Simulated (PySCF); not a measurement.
A mixed set of molecules.

All values: CAM-B3LYP/def2-SVPD (PySCF) at GFN2-xTB geometries, gas phase, one conformer each. Core orbitals are frozen in the response; Δα² is half the sum of the squared differences of the principal polarisabilities.

(1) Rank by dipole moment, lowest first.
A. `[CH3:1][CH2:2][S:3]([CH3:4])(=[O:5])=[O:6]` with C1–C2–S3–C4 -65°
B. `[CH3:1][NH:2][C@@H:3]1[CH:4]=[C:5]1[C:6]#[N:7]` with C1–N2–C3–C4 160°
C. `[CH3:1][SiH2:2][O:3][Si@H:4]([F:5])[SiH3:6]` with C1–Si2–O3–Si4 45°, Si2–O3–Si4–F5 71°
D. 3-methylpyridazine, `Cc1cccnn1`
E. `[CH:1]#[C:2][C@@H:3]1[CH2:4][Si@H:5]([CH2:6][F:7])[NH:8]1` with C4–Si5–C6–F7 177°, C2–C3–C4–Si5 -127°, C3–C4–Si5–C6 119°, C4–Si5–N8–C3 -8°, C2–C3–N8–Si5 130°
F. `[CH:1]#[C:2][c:3]1[p:4][cH:5][c:6]([O:7][CH3:8])[s:9]1` with C5–C6–O7–C8 0°

(2) Rank by polarisability anisotropy Δα, lowest first.
A. 3-methylpyridazine (`c1ccnnc1C`)
B. `[CH:1]#[C:2][C@@H:3]1[CH2:4][Si@H:5]([CH2:6][F:7])[NH:8]1` with C4–Si5–C6–F7 177°, C2–C3–C4–Si5 -127°, C3–C4–Si5–C6 119°, C4–Si5–N8–C3 -8°, C2–C3–N8–Si5 130°
C. `[CH3:1][C@H:2]([SiH3:3])/[C:4]([C:5]#[N:6])=[CH:7]/[F:8]` with C1–C2–C4–C5 53°
D. `[N:1]#[C:2][C@:3]1([F:4])[CH2:5][CH2:6][CH2:7][SiH2:8]1` with C2–C3–C5–C6 -160°, C3–C5–C6–C7 51°, C5–C6–C7–Si8 -40°, C6–C7–Si8–C3 16°
E. `[P:1]#[C:2][C:3]1=[CH:4][CH2:5][CH2:6][CH2:7]1` with C3–C4–C5–C6 13°, C4–C5–C6–C7 -20°, C5–C6–C7–C3 20°, C2–C3–C7–C6 168°
F. `[CH3:1][CH2:2][S:3]([CH3:4])(=[O:5])=[O:6]` with C1–C2–S3–C4 -65°

Results:

(1) E (1.45 D), C (2.06 D), F (2.69 D), D (4.17 D), B (4.77 D), A (5.03 D).

(2) F (1.36 Å³), C (3.01 Å³), D (3.26 Å³), B (5.20 Å³), A (5.75 Å³), E (11.93 Å³).

All values together:

| SMILES | formula | μ (D) | HOMO (eV) | LUMO (eV) | α (Å³) | Δα (Å³) | electrons | α per electron (Å³) |
| --- | --- | --- | --- | --- | --- | --- | --- | --- |
| P#CC1=CCCC1 | C6H7P | 1.95 | -7.63 | -0.67 | 14.78 | 11.93 | 58 | 0.255 |
| C#C[C@@H]1C[Si@H](CF)N1 | C5H8FNSi | 1.45 | -8.43 | 0.78 | 13.07 | 5.20 | 68 | 0.192 |
| N#C[C@]1(F)CCC[SiH2]1 | C5H8FNSi | 4.76 | -9.78 | 0.62 | 12.57 | 3.26 | 68 | 0.185 |
| C[SiH2]O[Si@H](F)[SiH3] | CH9FOSi3 | 2.06 | -9.57 | 0.50 | 13.73 | 2.85 | 74 | 0.185 |
| Cc1cccnn1 | C5H6N2 | 4.17 | -7.98 | -0.28 | 10.21 | 5.75 | 50 | 0.204 |
| C#Cc1pcc(OC)s1 | C6H5OPS | 2.69 | -7.36 | -0.90 | 18.12 | 14.00 | 80 | 0.227 |
| C[C@H]([SiH3])/C(C#N)=C/F | C5H8FNSi | 4.72 | -8.99 | -0.40 | 13.44 | 3.01 | 68 | 0.198 |
| CN[C@@H]1C=C1C#N | C5H6N2 | 4.77 | -8.39 | -0.75 | 10.53 | 5.19 | 50 | 0.211 |
| CCS(C)(=O)=O | C3H8O2S | 5.03 | -9.69 | 0.80 | 9.44 | 1.36 | 58 | 0.163 |

Conformers: `[P:1]#[C:2][C:3]1=[CH:4][CH2:5][CH2:6][CH2:7]1` with C3–C4–C5–C6 13°, C4–C5–C6–C7 -20°, C5–C6–C7–C3 20°, C2–C3–C7–C6 168°; `[CH:1]#[C:2][C@@H:3]1[CH2:4][Si@H:5]([CH2:6][F:7])[NH:8]1` with C4–Si5–C6–F7 177°, C2–C3–C4–Si5 -127°, C3–C4–Si5–C6 119°, C4–Si5–N8–C3 -8°, C2–C3–N8–Si5 130°; `[N:1]#[C:2][C@:3]1([F:4])[CH2:5][CH2:6][CH2:7][SiH2:8]1` with C2–C3–C5–C6 -160°, C3–C5–C6–C7 51°, C5–C6–C7–Si8 -40°, C6–C7–Si8–C3 16°; `[CH3:1][SiH2:2][O:3][Si@H:4]([F:5])[SiH3:6]` with C1–Si2–O3–Si4 45°, Si2–O3–Si4–F5 71°; `[CH:1]#[C:2][c:3]1[p:4][cH:5][c:6]([O:7][CH3:8])[s:9]1` with C5–C6–O7–C8 0°; `[CH3:1][C@H:2]([SiH3:3])/[C:4]([C:5]#[N:6])=[CH:7]/[F:8]` with C1–C2–C4–C5 53°; `[CH3:1][NH:2][C@@H:3]1[CH:4]=[C:5]1[C:6]#[N:7]` with C1–N2–C3–C4 160°; `[CH3:1][CH2:2][S:3]([CH3:4])(=[O:5])=[O:6]` with C1–C2–S3–C4 -65°.

Question: How closely does the mean polarisability follow the number of electrons in this set?

Answer: The correlation coefficient is 0.78; α per electron runs from 0.163 to 0.255 Å³.

Time and hardware: 9 timed runs behind this (TDDFT CAM-B3LYP/def2-SVPD; inputs of 13 to 16 atoms) took 30 s to 3 min of wall time each (median 73 s), on one thread of various AMD EPYC, Arm Neoverse and Intel Xeon processors (where recorded). Some hosts were shared with other jobs.
